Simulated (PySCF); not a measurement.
PySCF input (CCSD(T)/cc-pVDZ):

```python
from pyscf import gto, scf, mp, cc as ccmod

mol = gto.M(
    atom='''
    S     0.08993919    0.00028549   -0.00039191
    H    -1.22735214   -0.00389597    0.00534821
    H    -0.05803831    1.64023734    0.02031799
    H    -0.04779913   -1.64057330   -0.01985680
    H    -0.04570696   -0.02023278    1.64062832
    H    -0.06013048    0.01989682   -1.64016714
    ''',
    basis='cc-pvdz',
    charge=-1,
    spin=0,
    verbose=4,
)

mf = scf.RHF(mol)
mf.conv_tol = 1e-10
mf.max_cycle = 100
mf.kernel()
mp2 = mp.MP2(mf, frozen=5).run()
cc = ccmod.CCSD(mf, frozen=5)
cc.max_cycle = 100
cc.kernel()
et = cc.ccsd_t()
print(f'E(CCSD(T)) = {cc.e_tot + et:.9f}')
```

Output:

```
PySCF version 2.14.0

[INPUT] verbose = 4
[INPUT] num. atoms = 6
[INPUT] num. electrons = 22
[INPUT] charge = -1
[INPUT] spin (= nelec alpha-beta = 2S) = 0
[INPUT] symmetry False subgroup None
[INPUT] Mole.unit = angstrom
[INPUT] Symbol           X                Y                Z      unit          X                Y                Z       unit  Magmom
[INPUT]  1 S      0.089939190000   0.000285490000  -0.000391910000 AA    0.169960436965   0.000539497911  -0.000740602565 Bohr   0.0
[INPUT]  2 H     -1.227352140000  -0.003895970000   0.005348210000 AA   -2.319359402999  -0.007362316290   0.010106652157 Bohr   0.0
[INPUT]  3 H     -0.058038310000   1.640237340000   0.020317990000 AA   -0.109676510633   3.099599351885   0.038395436502 Bohr   0.0
[INPUT]  4 H     -0.047799130000  -1.640573300000  -0.019856800000 AA   -0.090327264692  -3.100234224274  -0.037523913710 Bohr   0.0
[INPUT]  5 H     -0.045706960000  -0.020232780000   1.640628320000 AA   -0.086373636386  -0.038234412939   3.100338197005 Bohr   0.0
[INPUT]  6 H     -0.060130480000   0.019896820000  -1.640167140000 AA   -0.113630138939   0.037599540550  -3.099466693111 Bohr   0.0

nuclear repulsion = 29.2776365345631
number of shells = 20
number of NR pGTOs = 76
number of NR cGTOs = 43
basis = cc-pvdz
ecp = {}

******** <class 'pyscf.scf.hf.RHF'> ********
method = RHF
initial guess = minao
damping factor = 0
level_shift factor = 0
DIIS = <class 'pyscf.scf.diis.CDIIS'>
diis_start_cycle = 1
diis_space = 8
diis_damp = 0
SCF conv_tol = 1e-10
SCF conv_tol_grad = None
SCF max_cycles = 100
direct_scf = True
direct_scf_tol = 1e-13
Set gradient conv threshold to 1e-05
Initial guess from minao.
init E= -399.929102052643
  HOMO = -0.115139151813378  LUMO = 0.104386615971023  gap/eV = 5.97360
cycle= 1 E= -400.122057863937  delta_E= -0.193  |g|= 0.201  |ddm|= 2.67
  HOMO = -0.0215656906799677  LUMO = 0.332514164861857  gap/eV = 9.63500
cycle= 2 E= -400.141356978662  delta_E= -0.0193  |g|= 0.0519  |ddm|= 0.357
  HOMO = -0.0350467856485683  LUMO = 0.339073756134053  gap/eV = 10.18034
cycle= 3 E= -400.142782271838  delta_E= -0.00143  |g|= 0.0147  |ddm|= 0.121
  HOMO = -0.0340055577323222  LUMO = 0.339238326637564  gap/eV = 10.15648
cycle= 4 E= -400.142935849668  delta_E= -0.000154  |g|= 0.00472  |ddm|= 0.0393
  HOMO = -0.0348059538977088  LUMO = 0.338446446883971  gap/eV = 10.15672
cycle= 5 E= -400.142958232601  delta_E= -2.24e-05  |g|= 0.00183  |ddm|= 0.0304
  HOMO = -0.0345293979366108  LUMO = 0.338782260687952  gap/eV = 10.15833
cycle= 6 E= -400.142963394972  delta_E= -5.16e-06  |g|= 0.0007  |ddm|= 0.0151
  HOMO = -0.0345750844061929  LUMO = 0.338778519078263  gap/eV = 10.15947
cycle= 7 E= -400.142964599659  delta_E= -1.2e-06  |g|= 0.000144  |ddm|= 0.011
  HOMO = -0.0345598025313358  LUMO = 0.338787788778285  gap/eV = 10.15931
cycle= 8 E= -400.142964638058  delta_E= -3.84e-08  |g|= 1.93e-05  |ddm|= 0.00192
  HOMO = -0.0345572565316301  LUMO = 0.338792875813489  gap/eV = 10.15937
cycle= 9 E= -400.142964638568  delta_E= -5.1e-10  |g|= 2.23e-06  |ddm|= 0.000179
  HOMO = -0.0345570705094902  LUMO = 0.338793191930585  gap/eV = 10.15938
cycle= 10 E= -400.142964638572  delta_E= -3.98e-12  |g|= 3.56e-07  |ddm|= 1.97e-05
  HOMO = -0.0345571138604277  LUMO = 0.338793162217411  gap/eV = 10.15938
Extra cycle  E= -400.142964638573  delta_E= -1.36e-12  |g|= 1.2e-07  |ddm|= 1.94e-06
converged SCF energy = -400.142964638573

******** <class 'pyscf.mp.mp2.RMP2'> ********
nocc = 6, nmo = 38
frozen orbitals 5
E(RMP2) = -400.369511153683  E_corr = -0.226546515109991
E(SCS-RMP2) = -400.378122315433  E_corr = -0.235157676859821
E_corr(same-spin) = -0.0423440091601943
E_corr(oppo-spin) = -0.184202505949797

******** <class 'pyscf.cc.ccsd.CCSD'> ********
CC2 = 0
CCSD nocc = 6, nmo = 38
frozen orbitals 5
max_cycle = 100
direct = 0
conv_tol = 1e-07
conv_tol_normt = 1e-05
diis_space = 6
diis_start_cycle = 0
diis_start_energy_diff = 1e+09
Init t2, MP2 energy = -400.369511153798  E_corr(MP2) -0.226546515224531
Init E_corr(CCSD) = -0.226546515224541
cycle = 1  E_corr(CCSD) = -0.250953361451264  dE = -0.0244068462  norm(t1,t2) = 0.0596023
cycle = 2  E_corr(CCSD) = -0.259503720347161  dE = -0.0085503589  norm(t1,t2) = 0.0253644
cycle = 3  E_corr(CCSD) = -0.263600166122524  dE = -0.00409644578  norm(t1,t2) = 0.0132738
cycle = 4  E_corr(CCSD) = -0.264347821632259  dE = -0.00074765551  norm(t1,t2) = 0.00411631
cycle = 5  E_corr(CCSD) = -0.264051137766706  dE = 0.000296683866  norm(t1,t2) = 0.00193105
cycle = 6  E_corr(CCSD) = -0.264088251501398  dE = -3.71137347e-05  norm(t1,t2) = 0.000747389
cycle = 7  E_corr(CCSD) = -0.264086062939366  dE = 2.18856203e-06  norm(t1,t2) = 0.000203928
cycle = 8  E_corr(CCSD) = -0.264085296784501  dE = 7.66154865e-07  norm(t1,t2) = 5.45824e-05
cycle = 9  E_corr(CCSD) = -0.264085368710028  dE = -7.19255271e-08  norm(t1,t2) = 1.25754e-05
cycle = 10  E_corr(CCSD) = -0.264085507405255  dE = -1.38695228e-07  norm(t1,t2) = 2.745e-06
cycle = 11  E_corr(CCSD) = -0.26408543863835  dE = 6.87669054e-08  norm(t1,t2) = 7.15388e-07
CCSD converged
E(CCSD) = -400.4070500772117  E_corr = -0.26408543863835
CCSD(T) correction = -0.00917562017562558
E(CCSD(T)) = -400.416225697
```
